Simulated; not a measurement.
Coupled-cluster diagnostics for the cluster Si4Ni3.

Geometry of the singlet (r2SCAN-D4/def2-SVP):

Cartesian coordinates in Å:
```
Ni 0.7970 0.2098 0.6295
Ni -2.2928 -0.7370 -0.6932
Ni 0.7018 2.1209 -0.6073
Si 0.7981 -1.3926 2.1367
Si -1.0709 -1.0949 0.9576
Si -0.6640 0.5039 -1.0368
Si 1.7309 0.3900 -1.3866
```

Correlated methods freeze 35 core orbitals; core or outer-core shells of Ni are correlated, in sets that lack core-valence functions. No other spin state of charge 0 was run. Another isomer (triplet) lies 1.28 eV lower at PBE0-D4/def2-TZVP; other spin states weren't run for this one.

Task: Estimate the CCSD(T) correlation energy, the shares of MP2 and (T), T1 and the reference's ⟨S²⟩ for: charge 0, singlet, own geometry in def2-SVP; and the rough time on 4 threads of Intel Xeon 6975P-C on a shared host.

Result: 
```
                          state     basis  correlation (eV)  MP2 share (%)  (T) share (%)     T1  ⟨S²⟩ (pure)  wall time                                                            remarks
charge 0, singlet, own geometry  def2-SVP           -55.979           94.1            9.3  0.128  0.00 (0.00)    4.1 min  flagged by the program, large T1 (0.128), restricted SCF unstable
```
Customary marks for T1 are 0.02 (closed shells), 0.045 (open shells) and about 0.05 (3d metals). T1 exceeds 0.02 in 1 of 1 rows and 0.045 in 1; the higher it lies, the less the single-reference result can be trusted.
